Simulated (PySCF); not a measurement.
Electron correlation in Lr(65+) (lawrencium, charge +65)

[Kr] 4d2, high-spin 3F determinant. All numbers are calculated (PySCF 2.14, the spin-free X2C one-electron Hamiltonian (Gaussian nucleus), in an even-tempered Gaussian basis (17 s from 11 bohr⁻², ratio 2.5; 14 p from 14 bohr⁻², ratio 2.5; 8 d from 14 bohr⁻², ratio 2.5; 4 f from 58 bohr⁻², ratio 2.7; 3 g from 88 bohr⁻², ratio 2.7)). Frozen: [Ar] 3d10; 10 electrons correlated; the 35 highest virtual orbitals of each spin left out.

| level | correlation energy (mhartree) |
| --- | --- |
| CCSD | -294.98 |
| (T) | -0.56 |
| CCSD(T) | -295.54 |

Diagnostics: T1 = 0.00027, D1 = 0.0006, largest double amplitude 0.015.

Spin-orbit coupling is strong in this species (close to jj coupling), so the high-spin LS determinant is a model state, not a physical level.

Cost of the coupled-cluster step: 150 s of wall time on 1 thread of Neoverse-V1 (shared host), for 10 correlated electrons.

Iterations:

```
CC2 = 0
CCSD nocc = (np.int64(6), np.int64(4)), nmo = (105, 105)
frozen orbitals [[0, 1, 2, 3, 4, 5, 6, 7, 8, 9, 10, 11, 12, 13, 119, 120, 121, 122, 123, 124, 125, 126, 127, 128, 129, 130, 131, 132, 133, 134, 135, 136, 137, 138, 139, 140, 141, 142, 143, 144, 145, 146, 147, 148, 149, 150, 151, 152, 153], [0, 1, 2, 3, 4, 5, 6, 7, 8, 9, 10, 11, 12, 13, 119, 120, 121, 122, 123, 124, 125, 126, 127, 128, 129, 130, 131, 132, 133, 134, 135, 136, 137, 138, 139, 140, 141, 142, 143, 144, 145, 146, 147, 148, 149, 150, 151, 152, 153]]
max_cycle = 100
direct = 0
conv_tol = 1e-08
conv_tol_normt = 1e-06
diis_space = 8
diis_start_cycle = 0
Init t2, MP2 energy = -0.282128699734636
Init E_corr(UCCSD) = -0.282128699734704
cycle = 1  E_corr(UCCSD) = -0.293886071613726  dE = -0.0117573719  norm(t1,t2) = 0.00436587
cycle = 2  E_corr(UCCSD) = -0.29486993335562  dE = -0.000983861742  norm(t1,t2) = 0.000460955
cycle = 3  E_corr(UCCSD) = -0.294977199733549  dE = -0.000107266378  norm(t1,t2) = 5.97972e-05
cycle = 4  E_corr(UCCSD) = -0.294975832598706  dE = 1.36713484e-06  norm(t1,t2) = 1.99162e-06
cycle = 5  E_corr(UCCSD) = -0.294975833134511  dE = -5.35804567e-10  norm(t1,t2) = 5.34159e-08
UCCSD converged
E(UCCSD) = -33933.4346267736  E_corr = -0.2949758331345109
UCCSD(T) correction = -0.000559618921536411
```

At this charge the one-electron X2C treatment keeps the bare 1/r₁₂, with no two-electron picture change or Breit term. The effect here is smaller than on the frozen 1s shell; and a scalar Hamiltonian misses the large spin-orbit splitting of the p shells, which matters for ns² → np² pairs.

Spin-orbit coupling is strong in this species, so the high-spin LS determinant is a model state.
